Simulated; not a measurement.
**Nudged elastic band run: BFH6N2O**

input.yaml

```yaml
crystal:
  periodic: [false, false, false]
  atoms:
    - { symbol: B, position_ang: [-0.160583, -0.298207, 0.079802] }
    - { symbol: O, position_ang: [-0.118806, -1.015268, 1.258722] }
    - { symbol: H, position_ang: [-0.999156, -1.222383, 1.61178] }
    - { symbol: "N", position_ang: [1.125367, 0.248119, -0.357911] }
    - { symbol: H, position_ang: [1.948022, -0.185709, 0.070243] }
    - { symbol: H, position_ang: [1.274163, 0.397829, -1.358412] }
    - { symbol: "N", position_ang: [-1.334935, -0.081859, -0.694481] }
    - { symbol: H, position_ang: [-2.265477, -0.2885, -0.334083] }
    - { symbol: H, position_ang: [-1.359526, 0.624975, -1.428248] }
    - { symbol: F, position_ang: [0.330402, 2.435247, 0.872756] }
    - { symbol: H, position_ang: [0.774131, 1.707959, 0.407933] }
basis:
  gaussian: { orbitals: def2-SVP }
hamiltonian:
  xc: pbe
neb:
  order_check: false
  images: 7
  f_tol: 0.05
  max_iterations: 60
  final_atoms:
    - { symbol: B, position_ang: [0.09530333, 0.68007199, -0.54913687] }
    - { symbol: O, position_ang: [-0.2397614, -0.24209871, 2.23175569] }
    - { symbol: H, position_ang: [-0.77195269, -0.32153112, 1.40778377] }
    - { symbol: "N", position_ang: [1.28162112, 0.07463241, -1.02159838] }
    - { symbol: H, position_ang: [1.33546228, -0.90009176, -1.30955432] }
    - { symbol: H, position_ang: [2.1879284, 0.48560071, -0.80340729] }
    - { symbol: "N", position_ang: [-1.19943059, 0.05369845, -0.56217455] }
    - { symbol: H, position_ang: [-1.36684439, -0.82010277, -1.06051881] }
    - { symbol: H, position_ang: [-2.03141, 0.64355278, -0.51672963] }
    - { symbol: F, position_ang: [0.15803796, 1.94338917, -0.04582117] }
    - { symbol: H, position_ang: [-0.23535201, 0.72508184, 2.35750257] }
  initial_path:
    images:
      - { positions_ang: [[-0.160583, -0.298207, 0.079802], [-0.118806, -1.015268, 1.258722], [-0.999156, -1.222383, 1.61178], [1.125367, 0.248119, -0.357911], [1.948022, -0.185709, 0.070243], [1.274163, 0.397829, -1.358412], [-1.334935, -0.081859, -0.694481], [-2.265477, -0.2885, -0.334083], [-1.359526, 0.624975, -1.428248], [0.330402, 2.435247, 0.872756], [0.774131, 1.707959, 0.407933]] }
      - { positions_ang: [[-0.12029463, -0.22346562, 0.0579325], [-0.09472569, -0.77925504, 1.38171664], [-0.98330589, -1.00866331, 1.72483737], [1.18225144, 0.19469596, -0.45950376], [1.91716798, -0.35721187, -0.2091229], [1.40713869, 0.53927151, -1.26849997], [-1.33406612, -0.053775, -0.7207708], [-2.19909589, -0.41393889, -0.43638946], [-1.41313025, 0.68661452, -1.42057936], [0.26364862, 2.20500777, 0.79615996], [0.58801373, 1.53292296, 0.68232078]] }
      - { positions_ang: [[-0.08000626, -0.14872424, 0.036063], [-0.07064538, -0.54324209, 1.50471128], [-0.96745577, -0.79494361, 1.83789474], [1.23913588, 0.14127293, -0.56109652], [1.88631396, -0.52871475, -0.48848879], [1.54011438, 0.68071403, -1.17858795], [-1.33319724, -0.025691, -0.7470606], [-2.13271478, -0.53937777, -0.53869592], [-1.4667345, 0.74825404, -1.41291072], [0.19689525, 1.97476853, 0.71956392], [0.40189646, 1.35788692, 0.95670856]] }
      - { positions_ang: [[-0.03971789, -0.07398286, 0.0141935], [-0.04656507, -0.30722913, 1.62770592], [-0.95160566, -0.58122392, 1.95095211], [1.29602032, 0.08784989, -0.66268929], [1.85545994, -0.70021762, -0.76785469], [1.67309007, 0.82215654, -1.08867592], [-1.33232835, 0.002393, -0.77335041], [-2.06633367, -0.66481666, -0.64100238], [-1.52033875, 0.80989356, -1.40524207], [0.13014187, 1.7445293, 0.64296788], [0.21577919, 1.18285088, 1.23109634]] }
      - { positions_ang: [[0.00057048, 0.00075852, -0.007676], [-0.02248476, -0.07121617, 1.75070055], [-0.93575555, -0.36750422, 2.06400948], [1.35290476, 0.03442686, -0.76428205], [1.82460592, -0.87172049, -1.04722059], [1.80606577, 0.96359906, -0.99876389], [-1.33145947, 0.030477, -0.79964021], [-1.99995256, -0.79025554, -0.74330884], [-1.573943, 0.87153308, -1.39757343], [0.0633885, 1.51429007, 0.56637184], [0.02966192, 1.00781484, 1.50548413]] }
      - { positions_ang: [[0.02425369, 0.17058689, -0.14304122], [-0.07680392, -0.11393681, 1.87096434], [-0.89480483, -0.35601095, 1.89995306], [1.33508385, 0.04447825, -0.82861113], [1.70232001, -0.87881331, -1.11280402], [1.90153142, 0.84409947, -0.94992474], [-1.29845225, 0.03628236, -0.74027379], [-1.84167552, -0.79771735, -0.82261133], [-1.68830975, 0.81453801, -1.17736248], [0.08705086, 1.62156484, 0.41332359], [-0.03659157, 0.93713159, 1.71848874]] }
      - { positions_ang: [[0.0479369, 0.34041526, -0.27840644], [-0.13112308, -0.15665744, 1.99122812], [-0.85385412, -0.34451767, 1.73589663], [1.31726294, 0.05452964, -0.89294021], [1.5800341, -0.88590613, -1.17838746], [1.99699708, 0.72459989, -0.90108559], [-1.26544503, 0.04208772, -0.68090738], [-1.68339847, -0.80517916, -0.90191383], [-1.8026765, 0.75754293, -0.95715153], [0.11071323, 1.72883962, 0.26027533], [-0.10284505, 0.86644834, 1.93149335]] }
      - { positions_ang: [[0.07162012, 0.51024362, -0.41377166], [-0.18544224, -0.19937807, 2.1114919], [-0.81290341, -0.33302439, 1.5718402], [1.29944203, 0.06458103, -0.9572693], [1.45774819, -0.89299894, -1.24397089], [2.09246274, 0.6051003, -0.85224644], [-1.23243781, 0.04789308, -0.62154096], [-1.52512143, -0.81264096, -0.98121632], [-1.91704325, 0.70054786, -0.73694058], [0.13437559, 1.83611439, 0.10722708], [-0.16909853, 0.79576509, 2.14449796]] }
      - { positions_ang: [[0.09530333, 0.68007199, -0.54913687], [-0.2397614, -0.24209871, 2.23175569], [-0.77195269, -0.32153112, 1.40778377], [1.28162112, 0.07463241, -1.02159838], [1.33546228, -0.90009176, -1.30955432], [2.1879284, 0.48560071, -0.80340729], [-1.19943059, 0.05369845, -0.56217455], [-1.36684439, -0.82010277, -1.06051881], [-2.03141, 0.64355278, -0.51672963], [0.15803796, 1.94338917, -0.04582117], [-0.23535201, 0.72508184, 2.35750257]] }
```

Run as:

```bash
$ dft run input.yaml --threads 2 --pin off --max-ram 3072MiB --backend cpu --events-out ev --progress --plain --runs-dir out
```

Output, in part (warnings, iteration lines, the closing report on the highest movable image, with atoms numbered from 0):

```
NEB end point (image 0): max|allowed force component| = 1.983e-2 eV/Å (the criterion of neb.relax_end_points is 1.000e-2)
NEB end point (image 8): max|allowed force component| = 1.980e-2 eV/Å (the criterion of neb.relax_end_points is 1.000e-2)
NEB iter   1: max|band force component| = 3.343e1 eV/Å  barrier→ = 5.7444 eV  barrier← = 5.8812 eV  Δτ_max = 0.2000 Å  (249 SCF iters)
NEB iter   2: max|band force component| = 1.832e0 eV/Å  barrier→ = 1.9869 eV  barrier← = 2.1237 eV  Δτ_max = 0.2000 Å  (234 SCF iters)
NEB iter   3: max|band force component| = 1.066e0 eV/Å  barrier→ = 1.6903 eV  barrier← = 1.8272 eV  Δτ_max = 0.1991 Å  (229 SCF iters)
NEB iter   4: max|band force component| = 1.126e0 eV/Å  barrier→ = 1.5920 eV  barrier← = 1.7288 eV  Δτ_max = 0.1004 Å  (213 SCF iters)
NEB iter   5: max|band force component| = 6.111e-1 eV/Å  barrier→ = 1.4826 eV  barrier← = 1.6194 eV  Δτ_max = 0.1003 Å  (198 SCF iters)
NEB iter   6: max|band force component| = 4.124e-1 eV/Å  barrier→ = 1.4006 eV  barrier← = 1.5374 eV  CI = image 4  Δτ_max = 0.1004 Å  (195 SCF iters)
NEB iter   7: max|band force component| = 4.630e-1 eV/Å  barrier→ = 1.3548 eV  barrier← = 1.4917 eV  CI = image 4  Δτ_max = 0.1001 Å  (194 SCF iters)
NEB iter   8: max|band force component| = 3.680e-1 eV/Å  barrier→ = 1.3175 eV  barrier← = 1.4543 eV  CI = image 4  Δτ_max = 0.1001 Å  (195 SCF iters)
NEB iter   9: max|band force component| = 3.434e-1 eV/Å  barrier→ = 1.2842 eV  barrier← = 1.4210 eV  CI = image 4  Δτ_max = 0.1003 Å  (196 SCF iters)
NEB iter  10: max|band force component| = 2.890e-1 eV/Å  barrier→ = 1.2571 eV  barrier← = 1.3939 eV  CI = image 4  Δτ_max = 0.1001 Å  (199 SCF iters)
NEB iter  11: max|band force component| = 3.621e-1 eV/Å  barrier→ = 1.2365 eV  barrier← = 1.3733 eV  CI = image 4  Δτ_max = 0.0997 Å  (194 SCF iters)
NEB iter  12: max|band force component| = 4.244e-1 eV/Å  barrier→ = 1.2213 eV  barrier← = 1.3581 eV  CI = image 4  Δτ_max = 0.0999 Å  (194 SCF iters)
NEB iter  13: max|band force component| = 5.436e-1 eV/Å  barrier→ = 1.2093 eV  barrier← = 1.3462 eV  CI = image 4  Δτ_max = 0.1000 Å  (196 SCF iters)
NEB iter  14: max|band force component| = 5.979e-1 eV/Å  barrier→ = 1.1939 eV  barrier← = 1.3307 eV  CI = image 4  Δτ_max = 0.1001 Å  (198 SCF iters)
NEB iter  15: max|band force component| = 5.054e-1 eV/Å  barrier→ = 1.1740 eV  barrier← = 1.3108 eV  CI = image 4  Δτ_max = 0.1988 Å  (197 SCF iters)
NEB iter  16: max|band force component| = 3.970e-1 eV/Å  barrier→ = 1.1338 eV  barrier← = 1.2706 eV  CI = image 4  Δτ_max = 0.1967 Å  (205 SCF iters)
NEB iter  17: max|band force component| = 4.469e-1 eV/Å  barrier→ = 1.0977 eV  barrier← = 1.2346 eV  CI = image 4  Δτ_max = 0.1000 Å  (208 SCF iters)
NEB iter  18: max|band force component| = 4.400e-1 eV/Å  barrier→ = 1.0839 eV  barrier← = 1.2208 eV  CI = image 4  Δτ_max = 0.1002 Å  (198 SCF iters)
NEB iter  19: max|band force component| = 4.641e-1 eV/Å  barrier→ = 1.0743 eV  barrier← = 1.2111 eV  CI = image 4  Δτ_max = 0.0997 Å  (197 SCF iters)
NEB iter  20: max|band force component| = 4.780e-1 eV/Å  barrier→ = 1.0616 eV  barrier← = 1.1985 eV  CI = image 4  Δτ_max = 0.1008 Å  (196 SCF iters)
NEB iter  21: max|band force component| = 3.077e-1 eV/Å  barrier→ = 1.0420 eV  barrier← = 1.1788 eV  CI = image 4  Δτ_max = 0.1007 Å  (196 SCF iters)
NEB iter  22: max|band force component| = 3.546e-1 eV/Å  barrier→ = 1.0202 eV  barrier← = 1.1570 eV  CI = image 4  Δτ_max = 0.0502 Å  (200 SCF iters)
NEB iter  23: max|band force component| = 2.930e-1 eV/Å  barrier→ = 1.0129 eV  barrier← = 1.1497 eV  CI = image 4  Δτ_max = 0.0499 Å  (199 SCF iters)
NEB iter  24: max|band force component| = 1.891e-1 eV/Å  barrier→ = 1.0016 eV  barrier← = 1.1384 eV  CI = image 4  Δτ_max = 0.0499 Å  (198 SCF iters)
NEB iter  25: max|band force component| = 1.969e-1 eV/Å  barrier→ = 0.9920 eV  barrier← = 1.1288 eV  CI = image 4  Δτ_max = 0.0252 Å  (198 SCF iters)
NEB iter  26: max|band force component| = 1.506e-1 eV/Å  barrier→ = 0.9877 eV  barrier← = 1.1245 eV  CI = image 4  Δτ_max = 0.0250 Å  (201 SCF iters)
NEB iter  27: max|band force component| = 1.273e-1 eV/Å  barrier→ = 0.9834 eV  barrier← = 1.1202 eV  CI = image 4  Δτ_max = 0.0250 Å  (199 SCF iters)
NEB iter  28: max|band force component| = 9.200e-2 eV/Å  barrier→ = 0.9799 eV  barrier← = 1.1167 eV  CI = image 4  Δτ_max = 0.0250 Å  (201 SCF iters)
NEB iter  29: max|band force component| = 6.309e-2 eV/Å  barrier→ = 0.9774 eV  barrier← = 1.1142 eV  CI = image 4  Δτ_max = 0.0498 Å  (196 SCF iters)
NEB iter  30: max|band force component| = 4.337e-2 eV/Å  barrier→ = 0.9764 eV  barrier← = 1.1132 eV  CI = image 4  Δτ_max = 0.0000 Å  (402 SCF iters)
Total energy: -8504.91257274 eV, -312.5497722115 hartree
Atom 0 at    -0.002413     0.189303    -0.037210 Å, force     0.000342    -0.002713     0.035923 eV/Å
Atom 1 at     0.101674    -0.445016     1.409482 Å, force    -0.023983     0.029627    -0.028028 eV/Å
Atom 2 at    -0.767573    -0.879820     1.527728 Å, force     0.009164    -0.010173     0.001782 eV/Å
Atom 3 at     1.216336    -0.005559    -0.761720 Å, force     0.001628     0.006735     0.000090 eV/Å
Atom 4 at     2.081570    -0.123967    -0.233540 Å, force     0.000859    -0.003349    -0.003511 eV/Å
Atom 5 at     1.366610     0.527038    -1.618750 Å, force    -0.000206    -0.002476    -0.001158 eV/Å
Atom 6 at    -1.323262     0.061630    -0.635461 Å, force     0.001990    -0.005213    -0.004021 eV/Å
Atom 7 at    -1.983923     0.819598    -0.451581 Å, force    -0.002043    -0.001849     0.001103 eV/Å
Atom 8 at    -1.352768    -0.205748    -1.620694 Å, force     0.000710     0.003654    -0.000697 eV/Å
Atom 9 at    -0.097267     1.690764     0.924159 Å, force     0.006458    -0.007638    -0.010924 eV/Å
Atom 10 at    -0.025380     0.693980     1.625689 Å, force     0.005082    -0.006604     0.009439 eV/Å
Dipole moment:    -0.120904    -0.130598    -0.112927 e Å
```

It converged. The profile has 3 maxima (images 2, 4, 7) with wells between them (images 3, 6): this band takes more than one step, which may be the mechanism or a detour left from its start path. A vibrational analysis at the climbing image gives one clearly imaginary mode, 680i cm⁻¹: a first-order saddle point. The orbitals stay closed-shell, which can raise the energy where a bond breaks towards radicals; this wasn't checked here.

Final band (atoms are numbered from 1 in the order of the input):

```tsv
image	path coordinate (Å)	energy (eV)	B1–O2 (Å)	F10–H11 (Å)	B1–F10 (Å)
0	0.00	0.00	1.38	0.97	2.89
1	1.08	0.14	1.38	0.95	2.84
2	2.16	0.14	1.42	0.95	2.89
3	3.24	0.13	1.43	0.96	2.76
4	4.32	0.98	1.58	1.22	1.79
5	6.09	0.13	2.62	2.12	1.38
6	7.86	-0.02	3.10	1.95	1.38
7	9.63	0.37	2.85	2.10	1.37
8	11.40	-0.14	2.95	2.72	1.36
```

Run time: 2.8 min on 2 threads of Intel(R) Xeon(R) 6975P-C (Granite Rapids) (shared host), peak memory 0.16 GiB.
